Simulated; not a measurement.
Correlation energies from several functionals, in hartree. Species: Li2+ 1s1; Ra [Rn] 7s2; Sn4+ [Kr] 4d10. All-electron calculation, non-relativistic Kohn-Sham, PBE, spin-polarised, spherical densities, point nucleus. Program: a radial shooting solver on a logarithmic mesh with Libxc functionals. Every spin shell is full or empty, so the densities are truly spherical. Functionals are evaluated on that one density, not self-consistently.

| functional | Li2+ | Ra | Sn4+ |
|---|---|---|---|
| PW92 | -0.034134 | -9.1827 | -4.5805 |
| VWN5 | -0.034070 | -9.2186 | -4.6009 |
| Wigner | 0 | -4.7333 | -2.4909 |
| PBE | -0.0061611 | -5.4274 | -2.5474 |
| PBEsol | -0.0085577 | -6.0715 | -2.8763 |
| LYP | 0 | -4.7557 | -2.4023 |
| P86 | 0.0044700 | -6.1086 | -2.8795 |
| OP (B88) | 0 | -4.6606 | -2.3539 |
| TPSS | 0 | -5.4257 | -2.5493 |
| SCAN | 0 | -5.4679 | -2.5180 |
| B95 | 0 | -6.7584 | -3.1235 |
| Tao-Mo | 0 | -5.3085 | -2.4625 |

Timing: 3 timed runs behind this took 0.1 to 0.45 s of wall time each, on one thread (processor not recorded).
